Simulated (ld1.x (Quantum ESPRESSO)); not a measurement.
# Pseudopotential generation for mendelevium: TM, LDA (PZ), scalar-relativistic.

The input file (ld1.x (Quantum ESPRESSO) 7.5):

```
&input
   title='Md', zed=101., rel=1, dft='PZ', iswitch=3,
   config='[Rn] 5f12 6d1 7s1 7p0',
   nld=3, rlderiv=3.20, eminld=-7.0, emaxld=5.0, deld=0.02
 /
 &inputp
   pseudotype=2, tm=.true., lloc=0,
   nlcc=.false.,
   file_pseudopw='Md.UPF', file_wfcaegen='ae.wfc', file_wfcncgen='nc.wfc', file_beta='beta', file_chi='chi'
 /
3
6P  2  1   6.00   0.00  1.90  1.90  0.0
6D  3  2   1.00   0.00  2.95  2.95  0.0
6S  1  0   2.00   0.00  1.15  1.15  0.0
 &test
   configts(1)='6s2 6p6 6d1 7s1 7p0'
 /
```

Command:

```bash
ld1.x < Md.in > Md.out
```

Resulting log (shortened: banner, matrices, multipoles, cross overlaps and the repeated all-electron block are left out):

```
Program LD1 v.7.5
     --------------------------- All-electron run ----------------------------

     Md
     scalar relativistic calculation

     atomic number is101.00
     dft =PZ   lsd =0 sic =0 latt =0  beta=0.20 tr2=1.0E-14
     Exchange-correlation= PZ
                           (   1   1   0   0   0   0   0)
     mesh =1299 r(mesh) = 100.47204 a.u. xmin = -7.00 dx = 0.01250
     1 Ry =  13.60569312 eV, c = 137.03599908

     n l     nl                  e(Ry)          e(Ha)          e(eV)
     1 0     1S 1( 2.00)    -10774.7847     -5387.3923   -146598.4138
     2 0     2S 1( 2.00)     -2091.2973     -1045.6487    -28453.5498
     2 1     2P 1( 6.00)     -1668.6179      -834.3090    -22702.7033
     3 0     3S 1( 2.00)      -543.7269      -271.8634     -7397.7813
     3 1     3P 1( 6.00)      -429.0354      -214.5177     -5837.3245
     4 0     4S 1( 2.00)      -146.2543       -73.1272     -1989.8915
     4 1     4P 1( 6.00)      -109.0039       -54.5019     -1483.0734
     3 2     3D 1(10.00)      -344.6282      -172.3141     -4688.9050
     5 0     5S 1( 2.00)       -34.4435       -17.2218      -468.6278
     5 1     5P 1( 6.00)       -22.4234       -11.2117      -305.0862
     4 2     4D 1(10.00)       -76.8647       -38.4323     -1045.7973
     6 0     6S 1( 2.00)        -5.4085        -2.7043       -73.5866
     5 2     5D 1(10.00)       -11.3372        -5.6686      -154.2501
     4 3     4F 1(14.00)       -44.5461       -22.2731      -606.0807
     6 1     6P 1( 6.00)        -2.6276        -1.3138       -35.7498
     5 3     5F 1(12.00)        -1.2747        -0.6373       -17.3428
     6 2     6D 1( 1.00)        -0.5743        -0.2871        -7.8134
     7 0     7S 1( 1.00)        -0.8055        -0.4027       -10.9588
     7 1     7P 1( 0.00)        -0.4244        -0.2122        -5.7745

     final scf error:  7.2E-15 reached in  34 iterations

     Etot =  -71272.525139 Ry,  -35636.262570 Ha, -969712.105147 eV

     Ekin =   88108.881058 Ry,   44054.440529 Ha, 1198782.397088 eV
     Encl = -184372.436743 Ry,  -92186.218372 Ha,-2508514.794664 eV
     Eh   =   26079.112309 Ry,   13039.556155 Ha,  354824.399001 eV
     Exc  =   -1088.081764 Ry,    -544.040882 Ha,  -14804.106572 eV

     normalization and overlap integrals

     s(1S/1S) =  1.000000  <r> =   0.0118  <r2> =    0.0002  r(max) =   0.0067
     s(2S/2S) =  1.000000  <r> =   0.0494  <r2> =    0.0029  r(max) =   0.0417
     s(2P/2P) =  1.000000  <r> =   0.0475  <r2> =    0.0028  r(max) =   0.0368
     s(3S/3S) =  1.000000  <r> =   0.1279  <r2> =    0.0188  r(max) =   0.1176
     s(3P/3P) =  1.000000  <r> =   0.1347  <r2> =    0.0211  r(max) =   0.1237
     s(4S/4S) =  1.000000  <r> =   0.2745  <r2> =    0.0850  r(max) =   0.2618
     s(4P/4P) =  1.000000  <r> =   0.3005  <r2> =    0.1025  r(max) =   0.2858
     s(3D/3D) =  1.000000  <r> =   0.1231  <r2> =    0.0177  r(max) =   0.1013
     s(5S/5S) =  1.000000  <r> =   0.5546  <r2> =    0.3439  r(max) =   0.5339
     s(5P/5P) =  1.000000  <r> =   0.6314  <r2> =    0.4475  r(max) =   0.5974
     s(4D/4D) =  1.000000  <r> =   0.3104  <r2> =    0.1107  r(max) =   0.2893
     s(6S/6S) =  1.000000  <r> =   1.2149  <r2> =    1.6501  r(max) =   1.1161
     s(5D/5D) =  1.000000  <r> =   0.7278  <r2> =    0.6015  r(max) =   0.6686
     s(4F/4F) =  1.000000  <r> =   0.2996  <r2> =    0.1041  r(max) =   0.2460
     s(6P/6P) =  1.000000  <r> =   1.5513  <r2> =    2.7164  r(max) =   1.3633
     s(5F/5F) =  1.000000  <r> =   1.0458  <r2> =    1.3385  r(max) =   0.7964
     s(6D/6D) =  1.000000  <r> =   2.7350  <r2> =    8.8490  r(max) =   2.0852
     s(7S/7S) =  1.000000  <r> =   3.2785  <r2> =   12.0598  r(max) =   2.8502
     s(7P/7P) =  1.000000  <r> =   4.5810  <r2> =   23.5740  r(max) =   3.9943

     ------------------------ End of All-electron run ------------------------

     --------------------- Generating NC pseudopotential ---------------------

      Generating local pot.: lloc=0, matching radius rcloc =   1.1500

      Wfc   6P  rcut= 1.887  Using Troullier-Martins method

      Wfc   6D  rcut= 2.959  Using Troullier-Martins method

     ------------------- End of pseudopotential generation -------------------

     Computing logarithmic derivative in   3.20961
     Computing logarithmic derivative in   3.20961
     Computing the partial wave expansion
       no projector for channel:   0
     R is outside the sphere for l=    1 j= 0.00
     R is outside the sphere for l=    2 j= 0.00

     ---------------------- Testing the pseudopotential ----------------------

     Md
     scalar relativistic calculation

     atomic number is101.00   valence charge is 11.00
     dft =PZ   lsd =0 sic =0 latt =0  beta=0.20 tr2=1.0E-14
     mesh =1299 r(mesh) = 100.47204 xmin = -7.00 dx = 0.01250

     n l     nl             e AE (Ry)        e PS (Ry)    De AE-PS (Ry)
     1 0     6S   1( 2.00)       -5.40852       -5.40860        0.00009
     2 1     6P   1( 6.00)       -2.62756       -2.62757        0.00001
     3 2     6D   1( 1.00)       -0.57428       -0.57428        0.00000
     2 0     7S   1( 1.00)       -0.80546       -0.81355        0.00810  !
     3 1     7P   1( 0.00)       -0.42441       -0.42684        0.00242

     eps = 5.0E-15  iter = 14

     Etot =  -71272.525139 Ry,  -35636.262570 Ha, -969712.105147 eV
     Etotps =   -77.548069 Ry,     -38.774035 Ha,   -1055.095231 eV

     Ekin =      21.255269 Ry,      10.627635 Ha,     289.192671 eV
     Encl =    -147.457199 Ry,     -73.728600 Ha,   -2006.257399 eV
     Ehrt =      52.335061 Ry,      26.167530 Ha,     712.054778 eV
     Ecxc =      -8.935266 Ry,      -4.467633 Ha,    -121.570488 eV
     Epseu=       5.254066 Ry,       2.627033 Ha,      71.485207 eV

     ---------------------- End of pseudopotential test ----------------------
```

Generation and configuration tests took about 3 s on one core of a shared server CPU.
